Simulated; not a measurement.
Program: an electronic-structure code. Geometries: PBE0-D4/def2-TZVP. ΔE: electronic, gas phase. CCSD(T)/CBS adds triple-zeta CCSD(T) − MP2 to the extrapolated MP2 energy (def2 sets, frozen cores). Functionals use def2-TZVPP. Each species was taken in one conformer, which may not be the lowest. Close contacts that the SMILES don't draw, and that count in the energies: Al···F 2.03 Å in `N[SiH](F)[CH2][AlH2]`.

Consider the isomerisation: `N[SiH](F)[CH2][AlH2]` → `[CH3][Al]([F])[NH][SiH3]`.

`N[SiH](F)[CH2][AlH2]`:

Z-matrix (Å, degrees):
```
Si
F 1 1.719
C 1 1.819 2 94.4
N 1 1.687 2 110.1 3 -120.9
Al 1 2.744 2 47.5 3 -4.8
H 1 1.477 2 100.8 3 124.1
H 3 1.092 1 112.5 2 110.4
H 3 1.091 1 113.9 2 -124.7
H 4 1.006 1 122.4 2 82.2
H 4 1.006 1 122.7 2 -78.7
H 5 1.590 1 113.5 2 -81.4
H 5 1.587 1 119.7 2 73.4
```

`[CH3][Al]([F])[NH][SiH3]`:

```xyz
12

C    -1.087    1.711   -0.561
Al    0.437    1.127    0.473
F     1.354    2.232    1.295
N     0.978   -0.558    0.638
Si    0.336   -2.012   -0.030
H    -1.818    2.216    0.078
H    -0.784    2.433   -1.325
H    -1.591    0.880   -1.060
H     1.795   -0.692    1.222
H    -0.098   -2.975    1.020
H     1.321   -2.719   -0.896
H    -0.844   -1.642   -0.854
```

(1) Is it downhill or uphill in electronic energy at CCSD(T)/CBS, and by how much? (Best estimate.)

(2) What do these levels give: ωB97M-V, PBE0, HF/def2-TZVPP, CCSD(T)/def2-TZVPP, HF/def2-QZVPP, HF/CBS(def2)? (An estimate is asked.)

Largest T1 diagnostic among the species: 0.011.

## Answers

(1) Computed: Downhill: ΔE = -25.0 kcal/mol.

(2) The program gave: ωB97M-V -22.6, PBE0 -23.4, HF/def2-TZVPP -27.8, CCSD(T)/def2-TZVPP -25.6, HF/def2-QZVPP -27.9, HF/CBS(def2) -27.9 kcal/mol.

The D4 term adds +1.0 kcal/mol with B3LYP and +0.5 kcal/mol with PBE0; it sums over pairs of atoms, weighted by their polarisabilities, and B3LYP, whose exchange is more repulsive, gets the larger term. In def2-TZVPP, CCSD(T) changes the Hartree–Fock value by +2.3 kcal/mol (the triples alone add +0.5 kcal/mol) and MP2 changes it by +1.8 kcal/mol.

B3LYP here is the variant with VWN-RPA as its local correlation; programs differ in this.

Wall-clock times of runs on species here (12 atoms): PBE0-D4/def2-TZVPP single point (2 runs), 1.3 to 2.6 s each; wB97M-V/def2-TZVPP single point (2 runs), 4.3 to 11 s each; MP2/def2-QZVPP single point (2 runs), 8.5 to 19 s each; PBE0-D4/def2-TZVP relaxation (2 runs), 16 to 68 s each; CCSD(T)/def2-TZVPP single point (2 runs), 51 s to 2.4 min each. They ran on 4 threads of AMD EPYC 9R45 or Arm Neoverse V2. The hosts were shared, and the program was a development build.
